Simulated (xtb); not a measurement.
By single points with CAM-B3LYP-D3(BJ)/def2-SVP it is the lowest of the spin states computed. Its broken-symmetry solution at this geometry lies 0.81 eV below the relaxed state of multiplicity 3.

A geometry relaxed with GFN2-xTB run with xtb, charge 0, multiplicity 1:

```xyz
44

C     -1.2573     3.5242     0.0024
C     -2.4248     2.8498     0.0000
C     -2.4415    -1.4104    -0.0017
H     -4.5873     1.2461    -0.0039
C      1.2200    -0.7109     0.0002
H      3.3681    -3.3778    -0.0004
C      2.4639    -1.4167    -0.0005
C      2.4415     1.4104     0.0019
C      3.6721     0.7000     0.0000
C     -3.6465     0.7127    -0.0028
H     -1.2122    -4.5964    -0.0003
H      1.2434    -4.6052     0.0007
C     -2.4409    -2.8313    -0.0016
C     -1.2208    -0.7052    -0.0006
H     -3.3681     3.3778    -0.0011
H     -1.2435     4.6052     0.0035
H      4.5873    -1.2462    -0.0026
H      5.7961     3.3484     0.0028
C     -0.0063     1.4120     0.0015
H      5.8087     0.8893    -0.0024
C     -3.6720    -0.7001    -0.0031
C      1.2208     0.7052     0.0012
C      2.4248    -2.8498    -0.0003
C      0.0063    -1.4120    -0.0001
C     -4.8604    -2.8077    -0.0043
C      3.6466    -0.7127    -0.0013
C     -4.8707    -1.4255    -0.0045
C     -1.2200     0.7109     0.0000
C      3.6681     3.5072     0.0052
H      3.6722     4.5877     0.0077
C      4.8706     1.4255    -0.0002
H     -5.8087    -0.8892    -0.0057
C      4.8604     2.8078     0.0026
H     -3.6722    -4.5877    -0.0026
H      1.2122     4.5964     0.0072
C      0.0037     2.8422     0.0032
C     -1.2043    -3.5149    -0.0006
C     -3.6681    -3.5072    -0.0028
C      1.2573    -3.5242     0.0002
H     -5.7962    -3.3483    -0.0052
C     -0.0037    -2.8422    -0.0001
C      1.2044     3.5149     0.0053
C      2.4409     2.8312     0.0043
C     -2.4639     1.4167    -0.0010
```

**Question.** Write the SMILES of this molecule.

**Answer.** [3]rhombene `c1cc2cc3ccc4cc5cccc6cc7ccc8cc(c1)c2c1c3c4c(c56)c7c81`
